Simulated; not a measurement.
Problem. Species: Cn I. Configuration: [Rn] 5f14 6d10 7d2 (a chosen configuration; the ground configuration is not known). Method: Dirac Kohn-Sham, LDA (Slater exchange, VWN5 correlation), spin-unpolarised, spherical densities, finite nucleus; open shells fill j = l - 1/2 first; Fermi nuclear charge, rms radius 6.07 fm (estimated from 0.836 A^(1/3) + 0.57 fm); computed with a radial shooting solver on a logarithmic mesh with Libxc functionals. Some entries of the table are withheld. Estimate them.

orbital  occ.  eigenvalue (eV)  r(max) (bohr)
1s1/2       2        -191210.2       0.005287
2s1/2       2        -38847.27        0.03466
2p1/2       2        -37897.71        0.02256
2p3/2       4        -27069.11        0.03459
3s1/2       2              (1)        0.09985
3p1/2       2        -9928.195        0.09067
3p3/2       4        -7312.003         0.1140
3d3/2       4        -6548.805        0.08609
3d5/2       6        -6101.246        0.09179
4s1/2       2        -2970.670         0.2212
4p1/2       2        -2735.075         0.2152
4p3/2       4        -1990.170         0.2579
4d3/2       4        -1619.605         0.2439
4d5/2       6        -1499.229         0.2548
4f5/2       6        -1012.493         0.2081
4f7/2       8        -977.0919         0.2127
5s1/2       2        -773.4137         0.4405
5p1/2       2        -667.6095            (2)
5p3/2       4        -453.6520            (3)
5d3/2       4              (4)         0.5421
5d5/2       6              (5)         0.5648
6s1/2       2        -145.5796         0.8748
6p1/2       2              (6)         0.9178
5f5/2       6         -85.9608         0.6084
5f7/2       8         -79.6304         0.6210
6p3/2       4              (7)          1.114
6d3/2       4         -20.6822          1.340
6d5/2       6         -17.2537          1.424
7d3/2       2              (8)          5.837
7d5/2       0              (9)          6.183

Solution. 
(1) 3s1/2 eigenvalue (eV): -10405.30
(2) 5p1/2 r(max) (bohr): 0.4440
(3) 5p3/2 r(max) (bohr): 0.5245
(4) 5d3/2 eigenvalue (eV): -298.6603
(5) 5d5/2 eigenvalue (eV): -268.3931
(6) 6p1/2 eigenvalue (eV): -107.5259
(7) 6p3/2 eigenvalue (eV): -63.4542
(8) 7d3/2 eigenvalue (eV): -1.2152
(9) 7d5/2 eigenvalue (eV): -1.1088

The run behind this took 0.24 s of wall time on one thread (processor not recorded).
